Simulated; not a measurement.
The californium ion Cf+, configuration [Xe] 4f14 5d10 5f10 6s1 6p6 7s1 6f1 (not the ground configuration).

Method: Dirac Kohn-Sham, AM05, spin-unpolarised, spherical densities, finite nucleus; open shells are shared between the two j in proportion to 2j + 1; Fermi nuclear charge, rms radius 5.84 fm (estimated from 0.836 A^(1/3) + 0.57 fm); computed with a radial shooting solver on a logarithmic mesh with Libxc functionals.

Energy parts (eV):
part                       energy
total                  -899544.43
kinetic                1141353.47
electron-nucleus      -2357852.41
Hartree                 331193.53
exchange-correlation    -14239.02

Orbitals (lengths in bohr, moments of r in powers of bohr):
orbital      occ.  eigenvalue (eV)      <r>      <r^2>   <1/r>
1s1/2           2        -135033.2  0.01241  0.0002184   137.7
2s1/2           2        -25859.87  0.05119   0.003180   35.34
2p1/2           2        -25031.35  0.04102   0.002153   35.39
2p3/2           4        -19771.62  0.05210   0.003311   24.52
3s1/2           2        -6668.677   0.1337    0.02063   12.76
3p1/2           2        -6281.652   0.1250    0.01837   12.69
3p3/2           4        -5049.869   0.1448    0.02441   9.805
3d3/2           4        -4435.544   0.1244    0.01816   9.712
3d5/2           6        -4195.002   0.1301    0.01975   9.170
4s1/2           2        -1770.267   0.2889    0.09440   5.480
4p1/2           2        -1590.812   0.2859    0.09325   5.377
4p3/2           4        -1259.314   0.3242     0.1194   4.384
4d3/2           4        -973.9535   0.3184     0.1168   4.212
4d5/2           6        -914.4245   0.3294     0.1248   4.021
4f5/2           6        -538.0745   0.3132     0.1142   3.778
4f7/2           8        -521.7562   0.3185     0.1180   3.706
5s1/2           2        -415.5230   0.5900     0.3895   2.481
5p1/2           2        -342.1101   0.6086     0.4163   2.371
5p3/2           4        -257.4829   0.6897     0.5342   1.991
5d3/2           4        -149.6538   0.7578     0.6525   1.772
5d5/2           6        -137.0784   0.7858     0.7016   1.695
5f5/2     4.28571         -20.8077    1.128      1.549   1.181
5f7/2     5.71429         -19.1086    1.163      1.653   1.146
6s1/2           1         -71.7399    1.295      1.872   1.039
6p1/2           2         -49.7645    1.434      2.312  0.9265
6p3/2           4         -36.0500    1.682      3.182  0.7671
6d3/2           0         -12.6856    2.443      6.890  0.5201
6d5/2           0         -11.7492    2.570      7.628  0.4925
6f5/2    0.428571          -2.4926    8.281      76.80  0.1407
6f7/2    0.571429          -2.4842    8.323      77.50  0.1400
7s1/2           1         -13.5659    3.218      11.57  0.3934
7p1/2           0          -9.1755    3.884      16.97  0.3242
7p3/2           0          -7.5498    4.534      23.13  0.2764

The highest occupied level is 6f7/2 at -2.484 eV. The configuration is held as typed, so some empty levels lie below it. The electron density at the nucleus is 1.024e+07 e/bohr^3.

The calculation behind this took 0.36 s of wall time on one thread (processor not recorded).
